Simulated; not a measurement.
An input meant for the cluster Ag₃Br₂⁺ (charge 1, singlet).

```yaml
crystal:
  periodic: [false, false, false]
  atoms:
    - {symbol: Ag, position_ang: [-0.365129, 0.358106, -1.043727]}
    - {symbol: Ag, position_ang: [-0.833042, -0.636484, 1.711072]}
    - {symbol: Ag, position_ang: [1.757405, -0.272900, 0.929533]}
    - {symbol: Br, position_ang: [-2.659874, -0.065420, -0.082724]}
    - {symbol: Br, position_ang: [2.100630, 0.616698, -1.514154]}
basis:
  gaussian: {orbitals: def2-SVP}
total_charge: 1
hamiltonian: {xc: {name: wB97X-D}}
scf: {omitted_lower_state_checks: [starts]}
output: {forces: true}
```

```sh
$ dft run in.yaml --threads 4 --pin off --events-out ev --progress --plain --max-ram 4787MiB
```

Output, abridged:

```
Error: YAML parse error: error: line 12 column 19: hamiltonian.xc: no functional is named "wB97X-D"; the names, which are not case-sensitive, are SVWN5, SPW92, PBE, PBE0, PBEsol, revPBE, revPBE0, RPBE, rPW86-PBE, HSE06, wPBEh, LC-wPBE, HISS, HF, BLYP, B3LYP, B3LYP5, BHLYP, CAM-B3LYP, r2SCAN, r2SCANh, r2SCAN0, r2SCAN50, B97, wB97, wB97X, wB97X-V, B97M-V, wB97M-V, B2PLYP, B2GP-PLYP, PBE0-DH, PBE-QIDH
  --> <input>:12:19
   |
10 |   gaussian: {orbitals: def2-SVP}
11 | total_charge: 1
12 | hamiltonian: {xc: {name: wB97X-D}}
   |                   ^ hamiltonian.xc: no functional is named "wB97X-D"; the names, which are not case-sensitive, are SVWN5, SPW92, PBE, PBE0, PBEsol, revPBE, revPBE0, RPBE, rPW86-PBE, HSE06, wPBEh, LC-wPBE, HISS, HF, BLYP, B3LYP, B3LYP5, BHLYP, CAM-B3LYP, r2SCAN, r2SCANh, r2SCAN0, r2SCAN50, B97, wB97, wB97X, wB97X-V, B97M-V, wB97M-V, B2PLYP, B2GP-PLYP, PBE0-DH, PBE-QIDH
13 | scf: {omitted_lower_state_checks: [starts]}
14 | output: {forces: true}
   |
```

(1) Something in this input is off. What?

Results:

(1) The method's name isn't one that the program takes here. The input was rejected before any iteration.

The calculation behind this (5 atoms in its input) lasted 0.05 s of wall time on 4 threads of Arm Neoverse N1. The host was shared, and the program was a development build.
